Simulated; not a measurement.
Task: Species: the radium ion Ra+. Configuration: [Rn] 7s1 (the NIST ground configuration). Calculated with a radial shooting solver on a logarithmic mesh with Libxc functionals: Dirac Kohn-Sham, OLYP, spin-unpolarised, spherical densities, finite nucleus; Fermi nuclear charge, rms radius 5.7211 fm.

Spin-orbit splittings of the eigenvalues, e(l+1/2) - e(l-1/2), with zeta = 2 splitting/(2l+1) and mean radii in bohr:

| shell | occ. | splitting (eV) | zeta (eV) | <r> j=l-1/2 | <r> j=l+1/2 |
|---|---|---|---|---|---|
| 2p | 6 | 3074 | 2049 | 0.04921 | 0.05889 |
| 3p | 6 | 700.0 | 466.6 | 0.1480 | 0.1655 |
| 3d | 10 | 145.4 | 58.14 | 0.1431 | 0.1483 |
| 4p | 6 | ? | ? | 0.3428 | 0.3784 |
| 4d | 10 | 33.20 | 13.28 | 0.3776 | 0.3885 |
| 4f | 14 | 8.269 | 2.362 | 0.3844 | 0.3901 |
| 5p | 6 | 39.24 | 26.16 | 0.7672 | 0.8484 |
| 5d | 10 | 5.589 | 2.236 | 0.9769 | 1.008 |
| 6p | 6 | 5.752 | 3.835 | 1.900 | 2.143 |

Estimate the 4p splitting.

Result: 178.4 eV (zeta = 118.9 eV).

Timing: the calculation behind this took 0.16 s of wall time on one thread of Arm Neoverse V2. The host was shared with other jobs, which can slow a run.
